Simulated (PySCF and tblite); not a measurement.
Values are calculated unless marked as measured or tabulated.
C6H8OSi, numbered as in [OH:1][c:2]1[cH:3][cH:4][cH:5][cH:6][c:7]1[SiH3:8].

Free energies: PBE0-D3(BJ)/def2-SVP (IEF-PCM, tetrahydrofuran) on GFN2-xTB structures plus GFN2-xTB thermal terms, symmetry and mirror images included. Conformers within 2.5 kcal/mol (GFN2-xTB free energy) were kept, 4 at most. GIAO shieldings: wB97X-D/pcSseg-1 (IEF-PCM, tetrahydrofuran). Shifts are against TMS (¹H), TMS (¹³C), TMS (²⁹Si) at the same level. Codes: tblite and PySCF.

Problem. What shifts does this protocol give at 298.15 K under fast conformational exchange?

Solution. ¹H: 7.93 (H6, 1H), 7.81 (H4, 1H), 7.29 (H5, 1H), 7.13 (H3, 1H), 4.41 (H8, 3H) ppm. ¹³C: 170.5 (C2), 145.1 (C6), 141.0 (C4), 126.6 (C5), 121.5 (C7), 118.7 (C3) ppm. ²⁹Si: -74.3 (Si8) ppm.

Problem. How do the conformers differ?

Solution. Torsions listed: H1–O1–C2–C3.
| conformer | shape | weight % |
| --- | --- | --- |
| 1 | 0° | 98.9 |
| 2 | 180° | 1.1 |

```tsv
signal	1	2	average
H3	7.13	7.28	7.13
H4	7.81	7.89	7.81
H5	7.29	7.29	7.29
H6	7.93	7.83	7.93
H8	4.40	4.56	4.41
C2	170.5	171.2	170.5
C3	118.6	120.9	118.7
C4	140.9	141.7	141.0
C5	126.6	126.7	126.6
C6	145.0	145.6	145.1
C7	121.5	118.2	121.5
Si8	-74.2	-77.0	-74.3
```

H on N, O and S are left out: they exchange, and hydrogen bonds move them by several ppm. Unscaled ²⁹Si shifts at such levels can be off by tens of ppm; differences between conformers or isomers are more reliable. Shifts are unscaled: against experiment ¹³C can be off by 15 ppm or more and ¹H by 0.8 ppm.

Timing: the calculation behind this (16 atoms in its input) took 2.3 min on one thread of Intel Xeon Platinum 8488C. The host was shared, so the time is rough.
